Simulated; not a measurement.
Input (PBE0/def2-TZVP):

Input:
```yaml
crystal:
  periodic: [false, false, false]
  atoms:
    - {symbol: Cr, position_ang: [-0.00000000, -0.00000000, -0.48918520]}
    - {symbol: F, position_ang: [0.00000000, 0.00000000, 1.30449386]}
basis:
  gaussian:
    orbitals: def2-TZVP
hamiltonian:
  xc: {name: PBE0}
magnetization: {spin_polarized: true, initial_magnetization: 5}
relax: {f_tol: 0.003, max_steps: 100}
```

End of the output:

```
reference -31131.77155947 eV, -1144.0715029379 hartree; 19, 14 occupied and 57, 62 virtual orbitals, 645 factors
relax step   1: F+E_penalty+E_count = -31131.77152317 eV  Δ(F+E_penalty+E_count) = +0.000e0 eV  max|allowed force component| = 1.810e-1 eV/Å  Δτ_max = 0.0000 Å  (43 SCF iters, accepted)
these checks for a lower state are left out or cut short: starts, cluster_reference, orbital_swaps, neighbouring_geometries, increment
integrals: 0.02 GiB planned
645 factors; their error is unknown
mean field: 0.24 GiB planned
mean field -31131.77208659 eV, -1144.0715223091 hartree, gradient 7.6e-6 eV, S^2 8.763095; 0 other end points of the search recorded, 0 dependent functions left out
the calculation of the forces begins
reference -31131.77212292 eV, -1144.0715236444 hartree; 19, 14 occupied and 57, 62 virtual orbitals, 645 factors
relax step   2: F+E_penalty+E_count = -31131.77208659 eV  Δ(F+E_penalty+E_count) = -5.634e-4 eV  max|allowed force component| = 9.668e-2 eV/Å  Δτ_max = 0.0020 Å  (42 SCF iters, accepted)
these checks for a lower state are left out or cut short: starts, cluster_reference, orbital_swaps, neighbouring_geometries, increment
integrals: 0.02 GiB planned
645 factors; their error is unknown
mean field: 0.24 GiB planned
mean field evaluation 32: about -31131.5950 eV, gradient 6.1e-4 eV
mean field -31131.77230672 eV, -1144.0715303989 hartree, gradient 7.5e-6 eV, S^2 8.762985; 0 other end points of the search recorded, 0 dependent functions left out
the calculation of the forces begins
reference -31131.77234310 eV, -1144.0715317355 hartree; 19, 14 occupied and 57, 62 virtual orbitals, 645 factors
relax step   3: F+E_penalty+E_count = -31131.77230672 eV  Δ(F+E_penalty+E_count) = -2.201e-4 eV  max|allowed force component| = 1.676e-3 eV/Å  Δτ_max = 0.0023 Å  (42 SCF iters, accepted)
integrals: 0.02 GiB planned
645 factors; their error is unknown
mean field: 0.24 GiB planned
mean field evaluation 64: about -31131.7723 eV, gradient 1.6e-5 eV
mean field -31131.77230672 eV, -1144.0715303989 hartree, gradient 1.6e-5 eV, S^2 8.762985; 2 other end points of the search recorded, 0 dependent functions left out
the calculation of the forces begins
reference -31131.77234310 eV, -1144.0715317355 hartree; 19, 14 occupied and 57, 62 virtual orbitals, 645 factors
Total energy: -31131.77234310 eV, -1144.0715317355 hartree
Atom 0 at    -0.000000    -0.000000    -0.484852 Å, force     0.000000     0.000000    -0.001676 eV/Å
Atom 1 at     0.000000     0.000000     1.300160 Å, force    -0.000000    -0.000000     0.001676 eV/Å
Dipole moment:    -0.000000    -0.000000    -0.923147 e Å
```

The spin state was set by rule; other spins were not relaxed.
